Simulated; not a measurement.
Born–Oppenheimer molecular dynamics of CH₂FNOSi (7 atoms, charge 0, multiplicity 1). It starts from a relaxed structure.

Computed with RKS PBE0/STO-3G.

| Quantity | Value |
| --- | --- |
| ensemble | NVE (Milne-controlled integrator) |
| time step | 0.5 fs |
| steps asked | 600 |
| starting velocities drawn for | 1000 K |
| seed | 954797 |

First frame:

```xyz
7
Properties=species:S:1:pos:R:3
F -2.114 -0.380 0.666
Si -0.724 0.402 0.378
N 0.063 0.218 -1.286
C 0.976 -0.472 -0.604
O 0.703 -0.599 0.774
H -0.737 1.699 1.032
H 1.895 -0.935 -1.006
```

(1) What does the run give?

(2) What happens to the structure?

(3) How do temperature and energy run in time?

## Answers

(1) All steps were run.

```yaml
steps_done: 600
time_covered: 300 fs
mean_temperature_over_the_second_half: 508 K
spread_of_the_potential_energy_over_the_second_half: 13.9 meV per atom
mean_potential_energy_of_the_second_half_above_the_start: 45.5 meV per atom
```

The conserved energy stayed within 0.012 meV per atom of its start (net change -0.0016 meV per atom), so the integration is sound. The temperature averaged 0.51 of the 1000 K drawn at the start: a run that starts near a minimum puts about half its kinetic energy into the potential. A run of 0.3 ps of so small a system gives no equilibrium averages. Limits of this set-up: minimal basis.

(2) The same pairs are bonded in the first frame and the last. Pairs count as bonded within 1.25 times the sum of covalent radii (0.12 Å more for H–H). The details hang on the random start.

(3) 
```json
{"time (fs)": "0.0", "T (K)": "1000", "potential energy less start (eV)": "0.000", "conserved less start (meV/atom)": "0.00"}
{"time (fs)": "25.0", "T (K)": "378", "potential energy less start (eV)": "0.402", "conserved less start (meV/atom)": "0.00"}
{"time (fs)": "50.0", "T (K)": "446", "potential energy less start (eV)": "0.358", "conserved less start (meV/atom)": "0.00"}
{"time (fs)": "75.0", "T (K)": "739", "potential energy less start (eV)": "0.169", "conserved less start (meV/atom)": "0.00"}
{"time (fs)": "100.0", "T (K)": "348", "potential energy less start (eV)": "0.421", "conserved less start (meV/atom)": "0.00"}
{"time (fs)": "125.0", "T (K)": "509", "potential energy less start (eV)": "0.317", "conserved less start (meV/atom)": "0.00"}
{"time (fs)": "150.0", "T (K)": "554", "potential energy less start (eV)": "0.288", "conserved less start (meV/atom)": "0.00"}
{"time (fs)": "175.0", "T (K)": "429", "potential energy less start (eV)": "0.369", "conserved less start (meV/atom)": "0.00"}
{"time (fs)": "200.0", "T (K)": "665", "potential energy less start (eV)": "0.216", "conserved less start (meV/atom)": "0.00"}
{"time (fs)": "225.0", "T (K)": "501", "potential energy less start (eV)": "0.322", "conserved less start (meV/atom)": "0.00"}
{"time (fs)": "250.0", "T (K)": "364", "potential energy less start (eV)": "0.411", "conserved less start (meV/atom)": "0.00"}
{"time (fs)": "275.0", "T (K)": "707", "potential energy less start (eV)": "0.189", "conserved less start (meV/atom)": "0.00"}
{"time (fs)": "300.0", "T (K)": "567", "potential energy less start (eV)": "0.280", "conserved less start (meV/atom)": "0.00"}
```

Run time: 12 min on 1 thread of Arm Neoverse V2, with other jobs on the host, peak memory 0.088 GiB.
